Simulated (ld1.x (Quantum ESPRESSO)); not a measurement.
# PBEsol ultrasoft dataset for manganese, scalar-relativistic all-electron reference.

```
Element                 : Mn
Generator               : ld1.x (Quantum ESPRESSO) 7.5
Type                    : ultrasoft
Functional              : PBEsol
Relativity              : scalar-relativistic
Frozen core             : [Ne] 3s2
Valence charge          : 13
Reference configuration : 3p6 3d5 4s1 4p0 (charge +1)
Partial waves           : 4s (bound): rcut 1.95, rcutus 2.30 bohr; 4s channel at -0.4 Ry: rcut 1.95, rcutus 2.30 bohr; 3p (bound): rcut 1.30, rcutus 1.55 bohr; 4p (bound, empty): rcut 1.30, rcutus 1.55 bohr; 3d (bound): rcut 1.25, rcutus 1.70 bohr; 3d channel at 2.5 Ry: rcut 1.25, rcutus 1.70 bohr
Local potential         : all-electron potential smoothed inside 1.95 bohr (lloc = -1)
Core correction         : a·sin(br)/r model core, default radius (core density twice the valence density)
Augmentation charge     : PSQ, radius 1.30 bohr
```

What the tests gave:

```
Cutoffs needed                            : 40 Ry and 70 Ry (the cutoffs (Ry, on a coarse ladder) from which the occupation-weighted sum of valence levels, in a spherical-Bessel basis at the reference potential, stays within 10 and 1 mRy of its value at 400 Ry)
Ghost test                                : no extra level below or beside the all-electron valence levels (s, p, d, f tested) (spherical-Bessel basis up to 400 Ry, 20 bohr box)
Configuration tests                       : 1 of 7 tests not solved or not reliable; not counted: 3p6 3d3 4s0 4p0 (solver errors, printed error -1240 eV)
Lowest eigenvalue of the overlap operator : 0.11 (p channel)
Density cutoff estimated by the generator : 239 Ry
```

Generation and tests took about 3 s on one core of a shared server CPU.
